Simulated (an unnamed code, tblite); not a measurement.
Removing and adding an electron: Ag(CNMe)Cl (C₂H₃AgClN). Total charge 0; singlet. Geometry: PBE0-D4/def2-SVP. The unnamed code, gas phase; energy differences of separate SCF runs; the oxidised species was run as a doublet alone; the reduced species was run as a doublet alone.

```xyz
8

Ag   -2.424   -0.556    1.281
C    -0.675   -0.156    0.357
N     0.331    0.078   -0.176
C     1.552    0.355   -0.820
H     2.290    0.701   -0.082
H     1.403    1.137   -1.577
H     1.928   -0.555   -1.308
Cl   -4.404   -1.005    2.325
```

In the def2 sets Ag takes a core potential; there is no spin–orbit coupling. The xTB rows come from tblite. HOMO above LUMO, or a gap near zero within one spin, warns that the state may not be the lowest or that an electron is smeared out.

| level | −HOMO (eV) | vertical IE (eV) | −LUMO (eV) | vertical EA (eV) | HOMO–LUMO gap (eV) | IE − EA (eV) | remarks |
| --- | --- | --- | --- | --- | --- | --- | --- |
| GFN2-xTB | 9.98 | 13.08 | 7.58 | 4.17 | 2.40 | 8.90 | – |
| PBE-D4/def2-TZVPD | 5.74 | – | 2.22 | -0.11 | 3.52 | – | HOMO above zero (-1 doublet), gap within one spin near zero (-1 doublet) |
| PBE0-D4/def2-TZVP | 6.85 | 9.16 | 1.27 | – | 5.58 | – | – |
| PBE0-D4/def2-TZVPD | 6.91 | – | 1.31 | -0.27 | 5.60 | – | HOMO above zero (-1 doublet) |

Problem. Estimate the rows for GFN1-xTB, PBE-D4/def2-TZVP, r2SCAN-D4/def2-TZVP, r2SCAN-D4/def2-TZVPD.

Solution. 
| level | −HOMO (eV) | vertical IE (eV) | −LUMO (eV) | vertical EA (eV) | HOMO–LUMO gap (eV) | IE − EA (eV) | remarks |
| --- | --- | --- | --- | --- | --- | --- | --- |
| GFN1-xTB | 10.47 | 13.54 | 7.89 | 4.67 | 2.57 | 8.87 | – |
| PBE-D4/def2-TZVP | 5.67 | 9.07 | 2.18 | – | 3.50 | – | gap within one spin near zero (+1 doublet) |
| r2SCAN-D4/def2-TZVP | 5.92 | 9.15 | 1.99 | – | 3.93 | – | – |
| r2SCAN-D4/def2-TZVPD | 5.98 | – | 2.02 | -0.24 | 3.96 | – | HOMO above zero (-1 doublet) |

   A HOMO above zero means that the electron is unbound at that level or that self-interaction error raises the level; the energy of removing that electron tells which. Raw xTB energy differences between charge states are shifted by several eV; the methods need an empirical correction for them. A negative affinity means that the extra electron isn't bound; its size then hangs on the basis.

Wall-clock times with 8 atoms in the input: PBE-D4/def2-TZVPD single point in the unnamed code (2 runs), 2.4 to 24 s each on 4 threads; PBE-D4/def2-TZVP single point in the unnamed code (2 runs), 1.5 to 31 s each on 4 threads; PBE0-D4/def2-TZVPD single point in the unnamed code (2 runs), 2.9 to 52 s each on 4 threads; PBE0-D4/def2-TZVP single point in the unnamed code (2 runs), 2.4 to 59 s each on 4 threads; r2SCAN-D4/def2-TZVP single point in the unnamed code (2 runs), 3.3 to 82 s each on 4 threads; r2SCAN-D4/def2-TZVPD single point in the unnamed code (2 runs), 4.6 to 89 s each on 4 threads. They ran on Arm Neoverse V2. The times give a sense of scale, and aren't a controlled comparison. The hosts were shared, and the unnamed code was a development build.
